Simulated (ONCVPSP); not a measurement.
# thallium ONCV: all-electron and pseudo phase curves

* Element: Tl (Z = 81)
* Generator: ONCVPSP 4.0.1
* Type: optimised norm-conserving Vanderbilt (ONCV)
* Functional: LDA (Perdew-Wang 92)
* Relativity: scalar-relativistic
* Frozen core: [Kr] 4d10 4f14
* Valence charge: 21
* Reference configuration: 5s2 5p6 5d10 6s2 6p1
* Partial waves: 5s+6s: rc 1.60 bohr, ncon 4, nbas 7, qcut 6.8 1/bohr, 2 projectors; 5p+6p: rc 1.80 bohr, ncon 5, nbas 9, qcut 9.1 1/bohr, 2 projectors; 5d: rc 1.35 bohr, ncon 5, nbas 9, qcut 6.7 1/bohr, 1 projector; f scattering state at 0.05 Ha: rc 1.90 bohr, ncon 4, nbas 8, qcut 5.5 1/bohr, 2 projectors, debl 3 Ha
* Local potential: polynomial inside 1.20 bohr (lpopt 5, dvloc0 6 Ha)
* Core correction: Teter function, fcfact 5.25, rcfact 1.7

The phase is arctan(r·R′/R) of the radial function R(r), unwrapped; energies in Ha, scanned from -6 to 5 Ha. A pole is an energy at which the radial function vanishes at the test radius. The pseudo phase is shifted by a multiple of π to meet the all-electron one at the reference energy, and phase errors are pseudo minus all-electron; the curves can meet again beyond the range given. Levels narrower than the energy grid can be missing from the lists of poles. Where the grid stepped over a known ghost or core level, its pole and its step of π were put in at the level’s energy.

| channel | radius (bohr) | reference energy (Ha) | poles, all-electron | poles, pseudo | unbroken range about the reference energy with phases within 0.05 rad | phase error 1 Ha above the reference energy (rad) |
| --- | --- | --- | --- | --- | --- | --- |
| s | 1.62 | -0.36 | -4.61 | -4.61 | the whole range | +0.005 |
| p | 1.83 | -0.09 | -2.60 | -2.60, 4.92 | the whole range | -0.001 |
| d | 1.37 | -0.57 | 2.17 | 2.10 | the whole range | -0.001 |
| f | 1.93 | 0.05 | -4.21, 2.86 | 2.86 | -4.2 to 4.8 | +0.001 |

Phases in the d channel:

```
E (Ha)  all-electron  pseudo
 -5.96         1.251   1.250
 -5.68         1.237   1.235
 -5.40         1.221   1.219
 -5.12         1.203   1.201
 -4.84         1.182   1.179
 -4.56         1.157   1.155
 -4.28         1.128   1.125
 -4.00         1.093   1.090
 -3.72         1.051   1.047
 -3.44         0.998   0.994
 -3.16         0.930   0.925
 -2.88         0.841   0.836
 -2.60         0.721   0.715
 -2.32         0.555   0.548
 -2.04         0.327   0.320
 -1.76         0.030   0.024
 -1.48        -0.302  -0.306
 -1.20        -0.607  -0.609
 -0.92        -0.847  -0.847
 -0.64        -1.022  -1.022
 -0.36        -1.149  -1.149
 -0.08        -1.243  -1.244
  0.20        -1.315  -1.316
  0.48        -1.373  -1.374
  0.76        -1.419  -1.421
  1.04        -1.458  -1.460
  1.32        -1.491  -1.494
  1.60        -1.520  -1.524
  1.88        -1.546  -1.551
  2.16        -1.570  -1.576
  2.44        -1.593  -1.599
  2.72        -1.614  -1.622
  3.00        -1.634  -1.644
  3.28        -1.654  -1.666
  3.56        -1.674  -1.689
  3.84        -1.695  -1.713
  4.12        -1.716  -1.739
  4.40        -1.739  -1.768
  4.68        -1.764  -1.800
  4.96        -1.792  -1.837
```

Timing: the ONCVPSP run behind this took 5.3 s on one thread (processor not recorded).
